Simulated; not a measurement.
# Molecular dynamics of F2H7NSi2

input.yaml

```yaml
crystal:
  periodic: [false, false, false]
  atoms:
    - { symbol: Si, position_ang: [-0.6641, 0.8856, 0.5656] }
    - { symbol: Si, position_ang: [0.6687, -1.3326, 0.7353] }
    - { symbol: F, position_ang: [-2.1445, 0.7369, -0.0535] }
    - { symbol: F, position_ang: [-0.1855, 2.4172, 0.3686] }
    - { symbol: H, position_ang: [-1.0137, 1.0095, 1.9812] }
    - { symbol: H, position_ang: [0.4858, -0.5295, -0.9515] }
    - { symbol: "N", position_ang: [0.0072, 0.616, -1.4362] }
    - { symbol: H, position_ang: [0.8365, -1.4526, 2.1801] }
    - { symbol: H, position_ang: [-0.0996, -2.5183, 0.3272] }
    - { symbol: H, position_ang: [2.0391, -1.5592, 0.221] }
    - { symbol: H, position_ang: [0.7562, 1.2139, -1.7692] }
    - { symbol: H, position_ang: [-0.6862, 0.513, -2.1687] }
magnetization:
  spin_polarized: true
basis:
  gaussian: { orbitals: STO-3G }
hamiltonian:
  xc: hf
md:
  timestep: 0.5
  n_steps: 150
  ensemble: nve
  temperature: 600.0
  initial_velocities: maxwell_boltzmann
  seed: 816676
```

Launched with:

```bash
$ dft run input.yaml --threads 1 --pin off --max-ram 2048MiB --backend cpu --events-out ev --progress --plain --runs-dir out
```

It starts from a rough guess of a transition structure, not a stationary point.

Output, in part (one step line in 2, the closing report, with atoms numbered from 0):

```
md step     0: t =     0.00 fs  T =   600.0 K  F+E_penalty+E_count = -22448.60695796 eV  E_kin = 0.775560 eV  conserved = -22447.83139796 eV  (34 SCF iters)
md step     2: t =     1.00 fs  T =   628.1 K  F+E_penalty+E_count = -22448.64044182 eV  E_kin = 0.811902 eV  conserved = -22447.82853932 eV  (30 SCF iters)
md step     4: t =     2.00 fs  T =  1143.2 K  F+E_penalty+E_count = -22449.31314197 eV  E_kin = 1.477743 eV  conserved = -22447.83539944 eV  (26 SCF iters)
md step     6: t =     3.00 fs  T =  1753.2 K  F+E_penalty+E_count = -22450.13740294 eV  E_kin = 2.266200 eV  conserved = -22447.87120323 eV  (26 SCF iters)
md step     8: t =     4.00 fs  T =  1179.9 K  F+E_penalty+E_count = -22449.39179567 eV  E_kin = 1.525146 eV  conserved = -22447.86664977 eV  (24 SCF iters)
md step    10: t =     5.00 fs  T =   884.6 K  F+E_penalty+E_count = -22448.94707298 eV  E_kin = 1.143466 eV  conserved = -22447.80360713 eV  (25 SCF iters)
md step    12: t =     6.00 fs  T =  2274.3 K  F+E_penalty+E_count = -22450.83569822 eV  E_kin = 2.939752 eV  conserved = -22447.89594588 eV  (26 SCF iters)
md step    14: t =     7.00 fs  T =  2077.2 K  F+E_penalty+E_count = -22450.53644850 eV  E_kin = 2.685007 eV  conserved = -22447.85144128 eV  (27 SCF iters)
md step    16: t =     8.00 fs  T =  1270.6 K  F+E_penalty+E_count = -22449.47241335 eV  E_kin = 1.642440 eV  conserved = -22447.82997377 eV  (29 SCF iters)
md step    18: t =     9.00 fs  T =   882.9 K  F+E_penalty+E_count = -22448.96670290 eV  E_kin = 1.141244 eV  conserved = -22447.82545858 eV  (29 SCF iters)
md step    20: t =    10.00 fs  T =  1168.2 K  F+E_penalty+E_count = -22449.33910023 eV  E_kin = 1.510074 eV  conserved = -22447.82902589 eV  (29 SCF iters)
md step    22: t =    11.00 fs  T =  1960.8 K  F+E_penalty+E_count = -22450.37388106 eV  E_kin = 2.534591 eV  conserved = -22447.83929052 eV  (27 SCF iters)
md step    24: t =    12.00 fs  T =  2719.1 K  F+E_penalty+E_count = -22451.38304540 eV  E_kin = 3.514697 eV  conserved = -22447.86834865 eV  (48 SCF iters)
md step    26: t =    13.00 fs  T =  2337.7 K  F+E_penalty+E_count = -22450.89450261 eV  E_kin = 3.021754 eV  conserved = -22447.87274855 eV  (26 SCF iters)
md step    28: t =    14.00 fs  T =  1625.1 K  F+E_penalty+E_count = -22449.89794987 eV  E_kin = 2.100563 eV  conserved = -22447.79738696 eV  (25 SCF iters)
md step    30: t =    15.00 fs  T =  2541.6 K  F+E_penalty+E_count = -22451.16551324 eV  E_kin = 3.285220 eV  conserved = -22447.88029299 eV  (26 SCF iters)
md step    32: t =    16.00 fs  T =  2595.0 K  F+E_penalty+E_count = -22451.20561943 eV  E_kin = 3.354252 eV  conserved = -22447.85136728 eV  (26 SCF iters)
md step    34: t =    17.00 fs  T =  2110.3 K  F+E_penalty+E_count = -22450.56101073 eV  E_kin = 2.727807 eV  conserved = -22447.83320355 eV  (28 SCF iters)
md step    36: t =    18.00 fs  T =  1876.9 K  F+E_penalty+E_count = -22450.26053548 eV  E_kin = 2.426087 eV  conserved = -22447.83444888 eV  (27 SCF iters)
md step    38: t =    19.00 fs  T =  1928.5 K  F+E_penalty+E_count = -22450.32788346 eV  E_kin = 2.492794 eV  conserved = -22447.83508914 eV  (28 SCF iters)
md step    40: t =    20.00 fs  T =  2222.4 K  F+E_penalty+E_count = -22450.71026409 eV  E_kin = 2.872638 eV  conserved = -22447.83762603 eV  (27 SCF iters)
md step    42: t =    21.00 fs  T =  2567.2 K  F+E_penalty+E_count = -22451.17947992 eV  E_kin = 3.318380 eV  conserved = -22447.86110026 eV  (26 SCF iters)
md step    44: t =    22.00 fs  T =  2168.1 K  F+E_penalty+E_count = -22450.66106127 eV  E_kin = 2.802499 eV  conserved = -22447.85856243 eV  (26 SCF iters)
md step    46: t =    23.00 fs  T =  1965.1 K  F+E_penalty+E_count = -22450.35485778 eV  E_kin = 2.540115 eV  conserved = -22447.81474278 eV  (25 SCF iters)
md step    48: t =    24.00 fs  T =  2890.7 K  F+E_penalty+E_count = -22451.62456375 eV  E_kin = 3.736509 eV  conserved = -22447.88805458 eV  (25 SCF iters)
md step    50: t =    25.00 fs  T =  2576.1 K  F+E_penalty+E_count = -22451.17394039 eV  E_kin = 3.329930 eV  conserved = -22447.84401037 eV  (25 SCF iters)
md step    52: t =    26.00 fs  T =  2016.1 K  F+E_penalty+E_count = -22450.44151606 eV  E_kin = 2.605958 eV  conserved = -22447.83555819 eV  (26 SCF iters)
md step    54: t =    27.00 fs  T =  1762.7 K  F+E_penalty+E_count = -22450.11356796 eV  E_kin = 2.278493 eV  conserved = -22447.83507477 eV  (27 SCF iters)
md step    56: t =    28.00 fs  T =  1846.7 K  F+E_penalty+E_count = -22450.21820670 eV  E_kin = 2.387069 eV  conserved = -22447.83113815 eV  (26 SCF iters)
md step    58: t =    29.00 fs  T =  2349.0 K  F+E_penalty+E_count = -22450.87835510 eV  E_kin = 3.036329 eV  conserved = -22447.84202634 eV  (25 SCF iters)
md step    60: t =    30.00 fs  T =  2762.9 K  F+E_penalty+E_count = -22451.43805486 eV  E_kin = 3.571291 eV  conserved = -22447.86676382 eV  (25 SCF iters)
md step    62: t =    31.00 fs  T =  2447.6 K  F+E_penalty+E_count = -22450.99523009 eV  E_kin = 3.163801 eV  conserved = -22447.83142873 eV  (24 SCF iters)
md step    64: t =    32.00 fs  T =  2588.9 K  F+E_penalty+E_count = -22451.20314140 eV  E_kin = 3.346461 eV  conserved = -22447.85668037 eV  (25 SCF iters)
md step    66: t =    33.00 fs  T =  2652.9 K  F+E_penalty+E_count = -22451.28113365 eV  E_kin = 3.429098 eV  conserved = -22447.85203564 eV  (25 SCF iters)
md step    68: t =    34.00 fs  T =  2477.5 K  F+E_penalty+E_count = -22451.03931493 eV  E_kin = 3.202467 eV  conserved = -22447.83684781 eV  (25 SCF iters)
md step    70: t =    35.00 fs  T =  2539.5 K  F+E_penalty+E_count = -22451.13353108 eV  E_kin = 3.282585 eV  conserved = -22447.85094592 eV  (26 SCF iters)
md step    72: t =    36.00 fs  T =  2342.2 K  F+E_penalty+E_count = -22450.86896955 eV  E_kin = 3.027542 eV  conserved = -22447.84142755 eV  (27 SCF iters)
md step    74: t =    37.00 fs  T =  2136.1 K  F+E_penalty+E_count = -22450.59454957 eV  E_kin = 2.761182 eV  conserved = -22447.83336708 eV  (27 SCF iters)
md step    76: t =    38.00 fs  T =  2247.5 K  F+E_penalty+E_count = -22450.74473789 eV  E_kin = 2.905090 eV  conserved = -22447.83964835 eV  (27 SCF iters)
md step    78: t =    39.00 fs  T =  2435.4 K  F+E_penalty+E_count = -22451.00093621 eV  E_kin = 3.147938 eV  conserved = -22447.85299839 eV  (25 SCF iters)
md step    80: t =    40.00 fs  T =  2395.6 K  F+E_penalty+E_count = -22450.93379501 eV  E_kin = 3.096543 eV  conserved = -22447.83725234 eV  (25 SCF iters)
md step    82: t =    41.00 fs  T =  2582.2 K  F+E_penalty+E_count = -22451.19728334 eV  E_kin = 3.337752 eV  conserved = -22447.85953155 eV  (24 SCF iters)
md step    84: t =    42.00 fs  T =  2543.0 K  F+E_penalty+E_count = -22451.12764358 eV  E_kin = 3.287087 eV  conserved = -22447.84055641 eV  (24 SCF iters)
md step    86: t =    43.00 fs  T =  2629.0 K  F+E_penalty+E_count = -22451.24811514 eV  E_kin = 3.398283 eV  conserved = -22447.84983241 eV  (25 SCF iters)
md step    88: t =    44.00 fs  T =  2571.4 K  F+E_penalty+E_count = -22451.17774472 eV  E_kin = 3.323810 eV  conserved = -22447.85393479 eV  (26 SCF iters)
md step    90: t =    45.00 fs  T =  2102.5 K  F+E_penalty+E_count = -22450.55327252 eV  E_kin = 2.717668 eV  conserved = -22447.83560491 eV  (26 SCF iters)
md step    92: t =    46.00 fs  T =  1863.3 K  F+E_penalty+E_count = -22450.24004039 eV  E_kin = 2.408525 eV  conserved = -22447.83151555 eV  (27 SCF iters)
md step    94: t =    47.00 fs  T =  2053.1 K  F+E_penalty+E_count = -22450.49605041 eV  E_kin = 2.653830 eV  conserved = -22447.84222019 eV  (27 SCF iters)
md step    96: t =    48.00 fs  T =  2296.8 K  F+E_penalty+E_count = -22450.81572381 eV  E_kin = 2.968839 eV  conserved = -22447.84688486 eV  (25 SCF iters)
md step    98: t =    49.00 fs  T =  2459.0 K  F+E_penalty+E_count = -22451.03245571 eV  E_kin = 3.178521 eV  conserved = -22447.85393422 eV  (25 SCF iters)
md step   100: t =    50.00 fs  T =  2168.0 K  F+E_penalty+E_count = -22450.67233461 eV  E_kin = 2.802374 eV  conserved = -22447.86996092 eV  (25 SCF iters)
md step   102: t =    51.00 fs  T =  1539.3 K  F+E_penalty+E_count = -22449.79794927 eV  E_kin = 1.989640 eV  conserved = -22447.80830965 eV  (25 SCF iters)
md step   104: t =    52.00 fs  T =  2250.7 K  F+E_penalty+E_count = -22450.77783721 eV  E_kin = 2.909208 eV  conserved = -22447.86862948 eV  (26 SCF iters)
md step   106: t =    53.00 fs  T =  2487.6 K  F+E_penalty+E_count = -22451.07647564 eV  E_kin = 3.215456 eV  conserved = -22447.86102004 eV  (25 SCF iters)
md step   108: t =    54.00 fs  T =  1927.2 K  F+E_penalty+E_count = -22450.32863404 eV  E_kin = 2.491146 eV  conserved = -22447.83748823 eV  (27 SCF iters)
md step   110: t =    55.00 fs  T =  1483.9 K  F+E_penalty+E_count = -22449.74811551 eV  E_kin = 1.918075 eV  conserved = -22447.83004064 eV  (28 SCF iters)
md step   112: t =    56.00 fs  T =  1563.0 K  F+E_penalty+E_count = -22449.84957374 eV  E_kin = 2.020360 eV  conserved = -22447.82921407 eV  (26 SCF iters)
md step   114: t =    57.00 fs  T =  2180.7 K  F+E_penalty+E_count = -22450.65961305 eV  E_kin = 2.818809 eV  conserved = -22447.84080453 eV  (26 SCF iters)
md step   116: t =    58.00 fs  T =  2720.2 K  F+E_penalty+E_count = -22451.39155246 eV  E_kin = 3.516194 eV  conserved = -22447.87535808 eV  (25 SCF iters)
md step   118: t =    59.00 fs  T =  2072.6 K  F+E_penalty+E_count = -22450.53053075 eV  E_kin = 2.679010 eV  conserved = -22447.85152120 eV  (25 SCF iters)
md step   120: t =    60.00 fs  T =  1598.2 K  F+E_penalty+E_count = -22449.87816736 eV  E_kin = 2.065831 eV  conserved = -22447.81233588 eV  (25 SCF iters)
md step   122: t =    61.00 fs  T =  2441.8 K  F+E_penalty+E_count = -22451.03222765 eV  E_kin = 3.156331 eV  conserved = -22447.87589651 eV  (25 SCF iters)
md step   124: t =    62.00 fs  T =  2423.9 K  F+E_penalty+E_count = -22450.98868749 eV  E_kin = 3.133140 eV  conserved = -22447.85554712 eV  (26 SCF iters)
md step   126: t =    63.00 fs  T =  1763.1 K  F+E_penalty+E_count = -22450.11329756 eV  E_kin = 2.278991 eV  conserved = -22447.83430682 eV  (28 SCF iters)
md step   128: t =    64.00 fs  T =  1361.3 K  F+E_penalty+E_count = -22449.58870388 eV  E_kin = 1.759607 eV  conserved = -22447.82909726 eV  (29 SCF iters)
md step   130: t =    65.00 fs  T =  1527.9 K  F+E_penalty+E_count = -22449.80446842 eV  E_kin = 1.974935 eV  conserved = -22447.82953363 eV  (27 SCF iters)
md step   132: t =    66.00 fs  T =  2201.5 K  F+E_penalty+E_count = -22450.68952993 eV  E_kin = 2.845611 eV  conserved = -22447.84391889 eV  (26 SCF iters)
md step   134: t =    67.00 fs  T =  2672.7 K  F+E_penalty+E_count = -22451.33139687 eV  E_kin = 3.454781 eV  conserved = -22447.87661613 eV  (25 SCF iters)
md step   136: t =    68.00 fs  T =  1887.0 K  F+E_penalty+E_count = -22450.28852377 eV  E_kin = 2.439151 eV  conserved = -22447.84937318 eV  (25 SCF iters)
md step   138: t =    69.00 fs  T =  1441.2 K  F+E_penalty+E_count = -22449.66753388 eV  E_kin = 1.862954 eV  conserved = -22447.80457971 eV  (24 SCF iters)
md step   140: t =    70.00 fs  T =  2554.9 K  F+E_penalty+E_count = -22451.18522752 eV  E_kin = 3.302425 eV  conserved = -22447.88280286 eV  (24 SCF iters)
md step   142: t =    71.00 fs  T =  2569.5 K  F+E_penalty+E_count = -22451.18114329 eV  E_kin = 3.321398 eV  conserved = -22447.85974575 eV  (24 SCF iters)
md step   144: t =    72.00 fs  T =  1760.4 K  F+E_penalty+E_count = -22450.10724242 eV  E_kin = 2.275448 eV  conserved = -22447.83179424 eV  (27 SCF iters)
md step   146: t =    73.00 fs  T =  1334.9 K  F+E_penalty+E_count = -22449.54897017 eV  E_kin = 1.725482 eV  conserved = -22447.82348844 eV  (28 SCF iters)
md step   148: t =    74.00 fs  T =  1716.7 K  F+E_penalty+E_count = -22450.05017550 eV  E_kin = 2.219069 eV  conserved = -22447.83110673 eV  (28 SCF iters)
md step   150: t =    75.00 fs  T =  2537.1 K  F+E_penalty+E_count = -22451.13389245 eV  E_kin = 3.279485 eV  conserved = -22447.85440751 eV  (44 SCF iters)
Total energy: -22451.13389245 eV, -825.0639526224 hartree
Atom 0 at    -0.807208     0.792781     1.052570 Å, force    -1.682318     0.881932     3.239565 eV/Å
Atom 1 at     0.452992    -0.996668     1.074403 Å, force     0.442500     0.165832    -0.212881 eV/Å
Atom 2 at    -1.959219     0.446665     0.041177 Å, force    -1.488972    -0.129844    -1.780213 eV/Å
Atom 3 at     0.201448     1.814727     0.390525 Å, force     0.619131     1.474793    -0.874766 eV/Å
Atom 4 at    -1.567690     1.490538     2.136371 Å, force     1.414319    -0.976562    -0.767888 eV/Å
Atom 5 at    -0.491597     1.957159    -2.987511 Å, force     0.927636    -1.745366     0.672630 eV/Å
Atom 6 at     0.091012     1.065039    -3.008470 Å, force    -1.492423    -1.777317    -0.675904 eV/Å
Atom 7 at     0.565063    -2.051701     1.927134 Å, force    -0.393779    -1.239137     1.789354 eV/Å
Atom 8 at     0.161881    -1.540128    -0.156389 Å, force    -0.384376    -0.706161    -1.380985 eV/Å
Atom 9 at     1.720273    -0.475801     0.929275 Å, force     1.463990     0.497271    -0.018940 eV/Å
Atom 10 at     0.577644     0.879885    -2.055142 Å, force    -2.180480     0.324934    -2.201143 eV/Å
Atom 11 at    -0.599893     0.228855    -3.339409 Å, force     2.754772     3.229625     2.211170 eV/Å
Dipole moment:    -0.236340    -0.154401     0.609960 e Å
```

The run went to its last step. The conserved energy wandered by up to 5.4 meV per atom (net -1.9 meV per atom), which is poor conservation. The system heated up, since it started high on the potential surface and ran downhill. A run of 0.075 ps of so small a system gives no equilibrium averages. The orbitals stay closed-shell, which can raise the energy where a bond breaks towards radicals; this wasn't checked here. Limits of this set-up: minimal basis.

The step under study would form Si1–N7, Si2–H6 and break Si1–Si2, H6–N7. These pairs go: Si1–N7 2.13 → 4.17 Å, Si2–H6 1.88 → 5.11 Å, Si1–Si2 2.59 → 2.19 Å, H6–N7 1.33 → 1.07 Å. In the last frame they stand as before the step (other bonds may differ from the relaxed reactants and products). It ends as F2H4Si2 + H3N. Pairs count as bonded within 1.25 times the sum of covalent radii (0.12 Å more for H–H).

Last frame:

```xyz
12
Properties=species:S:1:pos:R:3
Si -0.807 0.793 1.053
Si 0.453 -0.997 1.074
F -1.959 0.447 0.041
F 0.201 1.815 0.391
H -1.568 1.490 2.136
H -0.492 1.957 -2.987
N 0.091 1.065 -3.009
H 0.565 -2.052 1.927
H 0.162 -1.540 -0.156
H 1.720 -0.476 0.929
H 0.578 0.880 -2.055
H -0.600 0.229 -3.339
```

Time of the run: 4.2 min on 1 thread of Arm Neoverse N1, on a shared host, peak memory 0.11 GiB.
